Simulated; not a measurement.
Basis sets compared for [(Me)3Zr]2NH (C₆H₁₉NZr₂). Charge 0, multiplicity 1. Geometry PBE-D4/def2-SVP. The program on 4 threads of Arm Neoverse V2 on a shared host; times are rough, and most runs start from earlier orbitals.

Cartesian coordinates in Å:
```
Zr -0.879 0.512 1.513
C -2.406 0.616 -0.105
C -0.086 2.573 1.851
C -1.731 -0.226 3.436
N 0.635 -0.676 0.827
Zr 1.141 -0.829 -1.147
C 3.221 -1.597 -1.394
C 0.925 1.198 -2.047
C -0.272 -2.213 -2.182
H -2.512 1.676 -0.436
H -2.171 0.010 -1.009
H -3.400 0.279 0.268
H -0.929 3.305 1.821
H 0.383 2.653 2.860
H 0.671 2.903 1.106
H -2.766 -0.613 3.291
H -1.137 -1.035 3.917
H -1.790 0.618 4.164
H 1.167 -1.242 1.511
H 3.288 -2.227 -2.312
H 3.948 -0.760 -1.509
H 3.566 -2.223 -0.540
H 0.273 1.141 -2.949
H 1.922 1.575 -2.374
H 0.487 1.966 -1.371
H 0.301 -3.029 -2.681
H -1.030 -2.690 -1.525
H -0.821 -1.663 -2.981
```

In the def2 sets Zr takes a core potential; there is no spin–orbit coupling.

Binding counts from free atoms (Zr triplet, C triplet, N quartet, H doublet) in the same basis, without a counterpoise term.

```csv
level,functions,energy (Eh),HOMO (eV),LUMO (eV),binding per atom (eV),wall time
PBE-D4/def2-SVP,255,-388.3886,-5.75,-1.92,–,6 s
PBE0-D4/def2-SVP,255,-388.3900,-7.10,-1.05,3.99,9.5 s
```

(1) Estimate the rows for PBE-D4/def2-TZVP (with forces), PBE0-D4/def2-TZVP.

Answers

(1) 
```csv
level,functions,energy (Eh),HOMO (eV),LUMO (eV),binding per atom (eV),wall time
PBE-D4/def2-TZVP (with forces),411,-388.7444,-5.90,-2.07,–,11 s
PBE0-D4/def2-TZVP,411,-388.7348,-7.18,-1.16,3.96,19 s
```
